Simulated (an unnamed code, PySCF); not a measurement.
Process, species as SMILES: [CH2][SiH](Cl)Cl → [CH2-][SiH](Cl)Cl (an electron is taken up)
Structures are relaxed separately at B3LYP-D3(BJ)/def2-TZVP in the unnamed code, one conformer each, not searched for the lowest.

Wanted: adiabatic electron affinity (electronic energy difference), positive where the reaction releases energy, in eV. Valence correlation only, unless marked. UHF or UKS for open shells. No spin-orbit coupling. Non-relativistic. Anions need diffuse functions: aug- sets have them; def2-D sets add few; the other sets have none. CBS marks a two-point X^-3 extrapolation of the correlation energy; Hartree-Fock from the larger set. The bracket is a focal-point correction in the basis named.

```
level                       program  adiabatic electron affinity (eV)
--------------------  -------------  --------------------------------
HF/aug-cc-pV(T+d)Z          unnamed                              0.46
HF/cc-pV(Q+d)Z              unnamed                              0.40
HF-D3(BJ)/def2-TZVPD  PySCF + dftd3                              0.42
SVWN5/def2-TZVPD            unnamed                              2.29
```

Q: Estimate the value at RI-MP2/CBS(aug-cc-pV(T+d)Z,aug-cc-pV(Q+d)Z)+[CCSD(T)-MP2]/aug-cc-pV(T+d)Z as computed with the unnamed code.

A: 2.01 eV, so SVWN5/def2-TZVPD differs from it by 0.28 eV.
